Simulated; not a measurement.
Consider the ligand exchange at the Sn–C bond: `[CH3][SnH2][CH3]` + `CCO` → `CC[O][SnH2][CH3]` + CH₄.

Computed with an electronic-structure code on PBE0-D4/def2-TZVP structures; ΔE is electronic, products minus reactants. CBS: MP2 limit from def2 TZ/QZ plus the TZ coupled-cluster correction, frozen cores. This one scheme is used for every species. Elements past krypton have def2 core potentials. For Sn outer-core shells are correlated without core-valence functions, which leaves a few kJ/mol of doubt a bond. Each species was taken in one conformer, which may not be the lowest.

`[CH3][SnH2][CH3]`:

Z-matrix (Å, degrees):
```
C
Sn 1 2.142
H 1 1.091 2 110.0
H 1 1.090 2 110.4 3 120.1
H 1 1.090 2 110.0 3 -119.9
C 2 2.142 1 109.9 3 59.9
H 2 1.714 1 109.6 3 -179.6
H 2 1.715 1 109.6 3 -60.7
H 6 1.091 2 110.0 1 60.1
H 6 1.091 2 110.0 1 -59.8
H 6 1.090 2 110.4 1 -179.8
```

`CCO`:

Z-matrix (Å, degrees):
```
C
C 1 1.513
H 1 1.092 2 110.6
H 1 1.093 2 110.8 3 120.4
H 1 1.095 2 111.1 3 -120.1
O 2 1.413 1 112.9 3 56.8
H 2 1.099 1 110.2 3 -178.8
H 2 1.093 1 110.3 3 -60.9
H 6 0.961 2 108.2 1 58.8
```

`CC[O][SnH2][CH3]`:

Z-matrix (Å, degrees):
```
C
C 1 1.511
H 1 1.092 2 110.3
H 1 1.093 2 110.8 3 120.3
H 1 1.092 2 110.3 3 -119.5
O 2 1.406 1 109.2 3 59.7
H 2 1.102 1 109.4 3 -178.5
H 2 1.102 1 109.4 3 -62.0
Sn 6 1.972 2 119.7 1 180.0
C 9 2.124 6 103.1 2 -179.9
H 9 1.714 6 107.0 2 59.4
H 9 1.714 6 107.0 2 -59.1
H 10 1.090 9 110.7 6 -179.3
H 10 1.090 9 109.2 6 -59.0
H 10 1.090 9 109.3 6 60.4
```

CH₄:

```xyz
5

C     0.000    0.000    0.000
H     0.653    0.743   -0.457
H    -0.240    0.304    1.019
H     0.506   -0.965    0.019
H    -0.919   -0.082   -0.580
```

```
             level  ΔE (kJ/mol)
CCSD(T)/def2-TZVPP        -43.6
     HF/def2-QZVPP        -51.2
```

(1) What does CCSD(T)/CBS give? (An estimate is asked.)

Largest T1 diagnostic among the species: 0.012.

## Answers

(1) The program gave: -47.1 kJ/mol. The listed levels differ from it by 3.5, -4.1 kJ/mol.

From PBE to PBE0 (25 % exact exchange), in def2-TZVPP and without D4, ΔE moves by +3.4 kJ/mol. The D4 term adds −3.5 kJ/mol with B3LYP and −2.2 kJ/mol with PBE0; it sums over pairs of atoms, weighted by their polarisabilities, and B3LYP, whose exchange is more repulsive, gets the larger term. In def2-TZVPP, CCSD(T) changes the Hartree–Fock value by +6.0 kJ/mol (the triples alone add −1.1 kJ/mol) and MP2 changes it by +5.2 kJ/mol.

B3LYP here is the variant with VWN-RPA as its local correlation; programs differ in this.

CCSD(T)/CBS has its own doubt, a few kJ/mol and more with outer-core shells, so smaller differences from it don't rank the levels.

Wall times of runs on species here (5 to 15 atoms): PBE0-D4/def2-TZVPP single point (4 runs), 0.25 to 16 s each on 2 to 4 threads, plus one NVIDIA H100 GPU for one of the runs; CCSD(T)/def2-QZVPP single point, 4.8 s on 2 threads; PBE0-D4/def2-TZVP relaxation (4 runs), 0.85 to 60 s each on 2 to 4 threads, plus one NVIDIA H100 GPU for one of the runs; MP2/def2-QZVPP single point (3 runs), 7.5 to 15 s each on 2 to 4 threads, plus one NVIDIA H100 GPU for one of the runs; CCSD(T)/def2-TZVPP single point (4 runs), 0.55 to 30 s each on 2 to 4 threads, plus one NVIDIA H100 GPU for one of the runs; PBE0-D4/def2-TZVP vibrational analysis (3 runs), 1.7 to 63 s each on 2 to 4 threads. They ran on AMD EPYC 7R13 or Intel Xeon 6975P-C (where recorded). Some hosts and some GPUs were shared with other jobs. The program was a development build.
